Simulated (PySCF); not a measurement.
C3H5FO2, SMILES OC(=O)[C@H](C)F. Geometry: PBE0-D3(BJ)/def2-SVP. Other conformers were not sampled.

Computed equilibrium geometry at PBE0-D3(BJ)/def2-SVP (PySCF confirms it by a frequency run) as bond lengths and angles (one conformer of several):
Atoms: C1 C2 F3 C4 O5 O6 H7 H8 H9 H10 H11. Bonds (Å): C1–C2 1.512, C1–H7 1.100, C1–H8 1.098, C1–H9 1.098, C2–F3 1.368, C2–C4 1.519, C2–H10 1.106, C4–O5 1.203, C4–O6 1.329, O6–H11 0.970. Angles (°): C2–C1–H7 110.1, C2–C1–H8 109.7, C2–C1–H9 110.1, H7–C1–H8 108.8, H7–C1–H9 108.7, H8–C1–H9 109.4, C1–C2–F3 110.5, C1–C2–C4 111.2, C1–C2–H10 110.1, F3–C2–C4 111.1, F3–C2–H10 108.0, C4–C2–H10 105.7, C2–C4–O5 122.5, C2–C4–O6 113.5, O5–C4–O6 124.0, C4–O6–H11 106.2.
Charge 0, spin multiplicity 1.
